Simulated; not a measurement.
Input (B2PLYP/def2-TZVPD):

Input:
```yaml
crystal:
  periodic: [false, false, false]
  atoms:
    - {symbol: Li, position_ang: [1.28259061, 0.02236053, -0.00513137]}
    - {symbol: Cl, position_ang: [-0.03105679, 1.77987029, -0.00668596]}
    - {symbol: Li, position_ang: [-1.28259061, -0.02236053, 0.00513137]}
    - {symbol: Cl, position_ang: [0.03105679, -1.77987029, 0.00668596]}
basis:
  gaussian:
    orbitals: def2-TZVPD
hamiltonian:
  xc: {name: B2PLYP}
total_charge: 1
magnetization: {spin_polarized: true, initial_magnetization: 1}
correlation: {electrons: outside_noble_gas}
```

Output:

```
Functional definition: B2PLYP
integrals: 0.11 GiB planned
910 factors; integrals over basis functions are off by at most 6.2e-4 eV
mean field: 0.67 GiB planned
mean field evaluation 1: about -25437.8375 eV, gradient 2.1e1 eV
mean field evaluation 2: about -25437.8861 eV, gradient 2.1e1 eV
mean field evaluation 4: about -25439.9311 eV, gradient 8.2e-1 eV
mean field evaluation 8: about -25439.9443 eV, gradient 1.1e-1 eV
mean field evaluation 16: about -25439.9444 eV, gradient 9.9e-5 eV
mean field evaluation 32: about -25439.8229 eV, gradient 9.9e-1 eV
mean field -25439.94437573 eV, -934.9007119945 hartree, gradient 9.7e-6 eV, S^2 0.766322; 6 other end points of the search recorded, 0 dependent functions left out
12 core orbitals not correlated
reference -25439.94455550 eV, -934.9007186009 hartree; 8, 7 occupied and 106, 107 virtual orbitals, 910 factors
second order -12.76063730 eV of doubles, -0.00000000 eV of singles
Total energy: -25443.38992757 eV, -935.0273336892 hartree
```

This state (charge 1, doublet) is run at the relaxed geometry of the species with charge 0 and multiplicity 1.
